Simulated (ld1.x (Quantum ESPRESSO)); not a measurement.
At: from the effect back to the setting (TM)

Base potential:

| Property | Result |
| --- | --- |
| Element | astatine |
| Generator | ld1.x (Quantum ESPRESSO) 7.5 |
| Type | norm-conserving Troullier–Martins (Kleinman–Bylander form) |
| Functional | PBE |
| Relativity | fully relativistic |
| Frozen core | [Xe] 4f14 5d10 |
| Valence charge | 7 |
| Reference configuration | 6s1.75 6p5.25 |
| Partial waves | 6s (bound): rc 1.40 bohr; 6d channel at 0.2 Ry: rc 1.30 bohr; 6p (bound): rc 1.60 bohr |
| Local potential | the p channel |
| Core correction | a·sin(br)/r model core inside 0.70 bohr |

Open shells are filled in proportion to 2j + 1 (rel_dist='average').

Cutoffs, loose and tight: the cutoffs (Ry, on a coarse ladder) from which the occupation-weighted sum of valence levels, in a spherical-Bessel basis at the reference potential, stays within 10 and 1 mRy of its value at 400 Ry. They do not see the model core or the augmentation charge, which bear on the density cutoff. Test errors are all-electron minus pseudo excitation energies from the reference, over the configurations 6s2 6p5; 6s2 6p4; 6s2 6p3; 6s2 6p5.3; 6s2 6p2; 6s1 6p5; 6s1 6p6; variants that change the core or the reference have their own tests. The largest error is taken over the tests solved by every variant that gives reliable tests at all, those not shown here included: 6s2 6p3; 6s2 6p4; 6s2 6p5; 6s2 6p5.3.

Only the scale of all radii but the core radius (base = 1) is moved (1 further runs of the sweep failed or gave no value and are left out):

| scale of all radii but the core radius (base = 1) | bound ghosts | largest test error (meV) | median size of the test errors |
| --- | --- | --- | --- |
| 0.88 | d3/2, d5/2 | +1951 | 576.4 meV |
| 1.1 | d5/2, s | +966 | 289.4 meV |
| 1.25 | d3/2, d5/2 | +399 | 155.5 meV |
| 1.33 | d3/2, d5/2 | +337 | 142.5 meV |

Problem. One more run gave bound ghosts: s, d5/2; largest test error (meV): +1329; median size of the test errors: 375.6 meV. Which value of the scale of all radii but the core radius (base = 1) was used?

Solution. 1.03. The median size of the test errors moves one way along this sweep, from 576.4 meV at 0.88 to 142.5 meV at 1.33, which places the run between 0.88 and 1.1.

Timing: 6 timed runs behind this needed 2.4 to 2.8 s of wall time each (median 2.4 s), on one thread (processor not recorded).
